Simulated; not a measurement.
Method: PBE-D3(BJ)/def2-SVP. Isolated molecules, 0 K electronic values unless said otherwise. One relaxed conformer stands for a flexible species; it need not be the lowest.  In the def2 sets, heavy atoms carry core potentials.

Reference species: football cage [(HSn)11(methylSn)O14(OH)6]2+, five-coordinate site (charge +2, multiplicity 1).

```json
{
  "vertical electron affinity (Delta-SCF)": "6.77 eV",
  "HOMO": "-12.04 eV",
  "LUMO": "-8.23 eV",
  "HOMO–LUMO gap": "3.81 eV"
}
```

Changed species: football cage [(HSn)11(isopropylSn)O14(OH)6]2+, five-coordinate site (Y = isopropyl; the reference has Y = methyl).

Predict the effect on the vertical electron affinity (Delta-SCF), HOMO, LUMO and HOMO–LUMO gap.

the vertical electron affinity (Delta-SCF) falls by 0.06 eV, to 6.71 eV; the HOMO increases by 0.45 eV, to -11.59 eV; the LUMO rises by 0.08 eV, to -8.15 eV; the HOMO–LUMO gap falls by 0.37 eV, to 3.44 eV.
